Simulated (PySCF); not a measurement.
Species: RuCp(CO)2(eta1-allyl), C10H10O2Ru (singlet state).
SMILES: `C=C[CH2][Ru+]1234(<-[C-]#[O+])(<-[C-]#[O+])<-[cH]5[cH]->1[cH]->2[cH-]->3[cH]->45`

The closed-shell ground state was solved at several levels (PySCF, density fitting, gas phase). Isolated species at its PBE0-D3(BJ)/def2-SVP geometry, gas phase. Atoms past krypton carry effective core potentials; spin–orbit coupling is left out.

| level | basis functions | HOMO (eV) | LUMO (eV) | gap (eV) | dipole (D) |
| --- | --- | --- | --- | --- | --- |
| PBE0/pcSseg-1 (def2-TZVP on Ru) | 294 | -6.26 | -0.74 | 5.52 | 3.88 |
| PBE0/def2-SVPD | 360 | -6.30 | -0.79 | 5.51 | 3.98 |

(1) What might B3LYP/pcSseg-1 (def2-TZVP on Ru) (294 basis functions) give for the same quantities?

(2) How far do the dipole and the HOMO energy spread over the levels?

## Answers

(1) HOMO -6.05 eV, LUMO -0.97 eV, gap 5.08 eV, dipole 3.87 D.

(2) The dipole runs from 3.87 to 3.98 D (mean 3.91 D) and the HOMO from -6.30 to -6.05 eV.

Wall time of the runs with 23 atoms in the input: B3LYP/pcSseg-1 Ru:def2-TZVP NMR shielding, 2.7 min; PBE0/pcSseg-1 Ru:def2-TZVP NMR shielding, 3.4 min; TDDFT PBE0/def2-SVPD, 5.9 min. They ran on 2 threads of AMD EPYC 7571. This isn't a like-for-like benchmark. The hosts were shared with other jobs.
